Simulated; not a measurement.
Task: Species: Mt I. Configuration: [Rn] 5f14 6d5 7s2 7d2 (a chosen configuration; the ground configuration is not known). Calculated with a radial shooting solver on a logarithmic mesh with Libxc functionals: scalar-relativistic Kohn-Sham, PBE, spin-polarised, spherical densities, finite nucleus; open shells are filled with parallel spins first (spin-orbit coupling, left out, can overturn this in heavy ions); Fermi nuclear charge, rms radius 6.02 fm (estimated from 0.836 A^(1/3) + 0.57 fm). Some entries of the table are withheld. Estimate them.

| orbital | occ. | eigenvalue (eV) | <r^2> (bohr^2) |
|---|---|---|---|
| 1s down | 1 | -178483.4 | 0.0001548 |
| 1s up | 1 | -178483.4 | 0.0001548 |
| 2s up | 1 | -35856.46 | 0.002259 |
| 2s down | 1 | -35856.29 | 0.002259 |
| 2p up | 3 | -27467.69 | 0.002286 |
| 2p down | 3 | -27467.54 | 0.002286 |
| 3s up | 1 | -9540.612 | 0.01464 |
| 3s down | 1 | -9540.552 | 0.01464 |
| 3p up | 3 | -7292.723 | 0.01721 |
| 3p down | 3 | -7292.662 | 0.01721 |
| 3d up | 5 | -5845.454 | 0.01464 |
| 3d down | 5 | -5845.339 | 0.01464 |
| 4s up | 1 | -2686.365 | 0.06555 |
| 4s down | 1 | -2686.230 | 0.06555 |
| 4p up | 3 | -1958.042 | 0.08171 |
| 4p down | 3 | -1957.923 | 0.08170 |
| 4d up | 5 | -1406.852 | 0.08812 |
| 4d down | 5 | -1406.708 | 0.08812 |
| 4f up | 7 | -883.2934 | 0.08039 |
| 4f down | 7 | -883.1553 | 0.08038 |
| 5s up | 1 | -682.3212 | 0.2561 |
| 5s down | 1 | -681.9896 | 0.2561 |
| 5p up | 3 | -442.2226 | 0.3404 |
| 5p down | 3 | -441.9374 | 0.3405 |
| 5d up | 5 | -244.5613 | 0.4428 |
| 5d down | 5 | -244.2834 | 0.4422 |
| 6s up | 1 | -125.7389 | 1.115 |
| 6s down | 1 | -124.3640 | 1.100 |
| 6p up | 3 | -64.5206 | 1.759 |
| 5f up | 7 | -63.4482 | 0.7065 |
| 5f down | 7 | -62.8193 | 0.6948 |
| 6p down | 3 | -61.9359 | 1.730 |
| 6d up | 5 | -18.3299 | (1) |
| 7s up | 1 | -17.9946 | 6.338 |
| 7s down | 1 | -15.4152 | 6.810 |
| 6d down | 0 | -15.0621 | (2) |
| 7p up | 0 | -7.1258 | 13.38 |
| 7p down | 0 | -5.7753 | 14.46 |
| 7d up | 2 | -1.3624 | 54.92 |

Result: 
(1) 6d up <r^2> (bohr^2): 3.639
(2) 6d down <r^2> (bohr^2): 3.801

Timing: the calculation behind this took 0.43 s of wall time on one thread (processor not recorded).
